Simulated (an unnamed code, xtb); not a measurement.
# Ranking isomers of C7H6Cl2

6 gas-phase structures of C7H6Cl2, from a drawn sample of its isomers (lower ones may exist). Each was relaxed with GFN2-xTB; where two conformers were screened, the lower at r2SCAN-D4/def2-SVP is listed:

A. `ClC1(Cl)CC12C=CC=C2`, a singlet
B. `ClC(Cl)C=C1C=CC=C1`, a singlet
C. `ClC1=CC=C[C@H](Cl)C=C1`, a singlet
D. `Cl[C@]12[C@@H]3[C@@H]4[C@H]1C[C@@H]4[C@@]32Cl`, a singlet
E. `C=C1C=CC(Cl)=C1CCl`, a singlet
F. `ClC1=C[C@@H]2C[C@H]1C=C2Cl`, a singlet

Problem. Which do you expect lowest at r2SCAN-D4/def2-SVP, and how would the others follow?

Solution. Calculated order at r2SCAN-D4/def2-SVP: C (0.000), E (0.011), B (0.296), F (0.615), A (0.684), D (2.351) eV. Less than 1 kcal/mol parts C and E, so the order within that pair means little.

Energies above the lowest of each column, in eV; the last columns are at PBE0-D3(BJ)/def2-SVP geometries and were run for some of them only (a dash: not run or not comparable):

```
structure  GFN2-xTB  HF/STO-3G  r2SCAN-D4/def2-SVP  PBE0-D3(BJ)/def2-SVP  CCSD(T)/def2-SVP + ΔMP2/def2-TZVPP
        C     0.244      0.581               0.000                 0.000                               0.020
        E     0.297      0.452               0.011                 0.029                               0.000
        B     0.690      0.809               0.296                 0.327                               0.230
        F     0.000      0.000               0.615                 0.457                               0.479
        A     0.486      0.911               0.684                 0.612                                   –
        D     1.032      0.868               2.351                     –                                   –
```

CCSD(T)/def2-SVP + ΔMP2/def2-TZVPP puts E lowest of those it was run on, with C within 1 kcal/mol; GFN2-xTB picks F, HF/STO-3G picks F. CCSD(T)/def2-SVP + ΔMP2/def2-TZVPP orders those it was run on as E (0.000), C (0.020), B (0.230), F (0.479) eV. Less than 1 kcal/mol parts E and C, so the order within that pair means little. Flexible structures stand in one conformer each, not always the lowest. Frequencies (GFN2-xTB) were run for B, C, E, F alone. ΔMP2 is the change of the MP2 energy from the smaller to the larger basis.

Over these structures GFN2-xTB departs from r2SCAN-D4/def2-SVP by 0.510 eV on average once a common shift is removed. The r2SCAN-D4/def2-SVP energy: about 2.2 s on a shared host (unnamed code).

Hardware for the timed runs behind this: 4 threads of Arm Neoverse V2. The machines were shared, and the unnamed code was a development build.
